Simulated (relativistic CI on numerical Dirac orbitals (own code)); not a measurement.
Radial Dirac CI calculation of Kr II.

Command:

```sh
python run_levels.py task.json out
```

Input:

```
atom Kr  Z=36  charge=1  electrons=35
nucleus A=84  rms_radius_fm=4.1884
hamiltonian dirac-coulomb  breit=on  qed=on  c_scale=1
orbitals kli  potential=per-configuration
slater_scale 1
correlation none
mixing on
grid step=0.0125 r_max=74.5
scf mixing=2.5 start=green max_iterations=54 tolerance=2e-08 node_fill=0.05
configurations
  [Ar] 3d10 4s2 4p5
  [Ar] 3d10 4s2 4p4 4d
  [Ar] 3d10 4s 4p6
end
```

Output:

```
SCF 1: [Ar] 3d10 4s2 4p5
 iter      energy (Ha)   residual   last orbital (Ha)
    1     -2780.385520   1.73e+00     -1.43954
    2     -2480.402984   1.04e+01     -0.20155
    3     -2777.519573   1.58e+00     -2.08717
    4     -2787.871235   5.85e-01     -1.30797
    5     -2788.162841   3.96e-01     -1.27945
    6     -2788.245886   3.02e-01     -1.19382
    7     -2788.276675   2.58e-01     -1.15143
    8     -2788.357334   2.54e-02     -0.87427
    9     -2788.356587   3.22e-02     -0.86985
   10     -2788.358945   1.42e-03     -0.89756
   11     -2788.358999   7.03e-04     -0.89967
   12     -2788.358984   6.21e-05     -0.89896
   13     -2788.358985   5.97e-07     -0.89891
   14     -2788.358985   9.38e-07     -0.89891
   15     -2788.358985   2.55e-07     -0.89891
   16     -2788.358985   3.61e-08     -0.89891
   17     -2788.358985   2.48e-08     -0.89891
   18     -2788.358985   2.89e-09     -0.89891
SCF 2: [Ar] 3d10 4s2 4p4 4d
 iter      energy (Ha)   residual   last orbital (Ha)
    1     -2780.076202   1.70e+00     -0.49210
    2     -2477.504188   1.10e+01     -0.11369
    3     -2775.394469   1.69e+00     -1.18116
    4     -2787.250360   5.83e-01     -0.55472
    5     -2787.537664   3.99e-01     -0.52223
    6     -2787.643190   2.83e-01     -0.45457
    7     -2787.623917   3.08e-01     -0.47065
    8     -2787.752541   1.65e-02     -0.27861
    9     -2787.751301   5.19e-02     -0.30967
   10     -2787.748757   4.52e-02     -0.26760
   11     -2787.749145   3.73e-02     -0.30524
   12     -2787.752734   1.72e-02     -0.29378
   13     -2787.753473   1.87e-03     -0.28465
   14     -2787.753521   7.89e-04     -0.28565
   15     -2787.753508   4.34e-04     -0.28553
   16     -2787.753504   2.76e-05     -0.28534
   17     -2787.753504   2.87e-06     -0.28534
   18     -2787.753504   7.96e-07     -0.28535
   19     -2787.753504   3.01e-07     -0.28535
   20     -2787.753504   3.85e-07     -0.28535
   21     -2787.753504   2.20e-08     -0.28535
   22     -2787.753504   3.87e-08     -0.28535
   23     -2787.753504   2.98e-09     -0.28535
SCF 3: [Ar] 3d10 4s 4p6
 iter      energy (Ha)   residual   last orbital (Ha)
    1     -2779.778025   1.72e+00     -1.43954
    2     -2475.399206   1.08e+01     -0.19410
    3     -2776.020071   1.65e+00     -2.07625
    4     -2787.224382   5.81e-01     -1.30201
    5     -2787.508952   3.95e-01     -1.27790
    6     -2787.601067   2.89e-01     -1.18255
    7     -2787.603827   2.85e-01     -1.17875
    8     -2787.705956   2.56e-03     -0.89258
    9     -2787.700759   5.29e-02     -0.83957
   10     -2787.706099   9.76e-03     -0.90360
   11     -2787.706020   5.76e-04     -0.89423
   12     -2787.706012   1.80e-04     -0.89382
   13     -2787.706011   2.30e-05     -0.89364
   14     -2787.706010   8.87e-06     -0.89363
   15     -2787.706010   4.19e-06     -0.89362
   16     -2787.706010   3.86e-08     -0.89362
   17     -2787.706010   6.20e-08     -0.89362
   18     -2787.706010   5.10e-09     -0.89362
orbital energies (Ha): 3s -10.4151  3p1/2 -8.0749  3p3/2 -7.7851  3d3/2 -3.7076  3d5/2 -3.6600  4s -1.4318  4p1/2 -0.9242  4p3/2 -0.8989
configuration averages (Ha): Dirac-Coulomb, Breit, QED
  4s2 4p5                      -2788.358985    1.424922    0.956012
  4s2 4p4 4d                   -2787.753504    1.424399    0.956084
  4s 4p6                       -2787.706010    1.424884    0.955126
levels: no., configuration, term, J, E (cm-1), weight
   1 4s2 4p5                2P*  3/2              0.0  1.00
   2 4s2 4p5                2P*  1/2           5420.1  1.00
   3 4s 4p6                 2S   1/2         106541.3  0.50
   4 4s2 4p4 4d             4D   7/2         114700.5  0.95
   5 4s2 4p4 4d             4D   5/2         115007.8  0.94
   6 4s2 4p4 4d             4D   3/2         115622.1  0.94
   7 4s2 4p4 4d             4D   1/2         116265.4  0.95
   8 4s2 4p4 4d             4F   9/2         120946.8  0.97
   9 4s2 4p4 4d             4F   7/2         123133.1  0.88
  10 4s2 4p4 4d             4F   5/2         124788.4  0.96
  11 4s2 4p4 4d             4F   3/2         125642.2  0.98
  12 4s2 4p4 4d             4P   1/2         125755.1  0.64
  13 4s2 4p4 4d             2P   1/2         126654.2  0.64
  14 4s2 4p4 4d             4P   3/2         126761.2  0.90
lowest total energy -2785.986283 Ha
end: converged
```

Against the reference input this run has: SCF mixing 2.5. The reference run ends at -2785.986283 Ha with Breit and QED terms. The iteration limit was 54 against 150. The change (SCF mixing 2.5) leaves the energy and the levels as they were.

With so few configurations and no correlation, terms lie too far apart (by 10 to 50 % or more near neutrality), their order can be wrong, and levels of other configurations are missing.
